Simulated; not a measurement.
Results of a calculation; reference values are marked as such.
Problem. Coulomb parameter of the 4f shell of the europium ion Eu+ in the model configuration [Xe] 4f6 5d1 6s1, as a second difference U = [E(n + 0.25) + E(n - 0.25) - 2 E(n)] / (0.25)^2 with all orbitals relaxed. "Bare": the charge of the atom changes with n. "Screened": the 5d shell takes up the change at fixed total charge, which measures U(4f,4f) + U(5d,5d) - 2 U(4f,5d). Code: a radial shooting solver on a logarithmic mesh with Libxc functionals. Model: scalar-relativistic Kohn-Sham, LDA (Slater exchange, Perdew-Wang correlation), spin-unpolarised, spherical densities, point nucleus. Estimate both.

Solution. U(bare) = 15.329 eV, U(screened by 5d) = 4.940 eV, against the Slater integral F0(4f,4f) = 28.582 eV with frozen orbitals.

Cost: 5 timed runs behind this took 0.16 to 0.17 s of wall time each (median 0.16 s), on one thread (processor not recorded).
